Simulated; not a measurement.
Task: Predict a relaxed structure of Cu(THT)H (C4H9CuS), charge 0, singlet, at PBE-D4/def2-SVP.

Result: 
Cartesian coordinates in Å:
```
C -1.445 0.114 0.226
C -0.718 -1.229 0.090
C 0.780 -0.936 -0.050
C 0.902 0.137 -1.127
Cu 0.543 2.444 0.949
S -0.441 1.364 -0.743
H -2.472 0.102 -0.186
H -1.483 0.472 1.273
H -0.939 -1.881 0.961
H -1.078 -1.761 -0.816
H 1.185 -0.540 0.907
H 1.361 -1.843 -0.319
H 1.865 0.681 -1.121
H 0.718 -0.265 -2.145
H 1.223 3.141 2.101
```
The metal has 2 neighbours: S 2.24 Å, H 1.51 Å. This is one stationary point.

Cost: the PBE-D4/def2-SVP relaxation behind this (15 atoms in its input) took 18 s on 4 threads of Arm Neoverse V1. The host was shared, and the program was a development build.
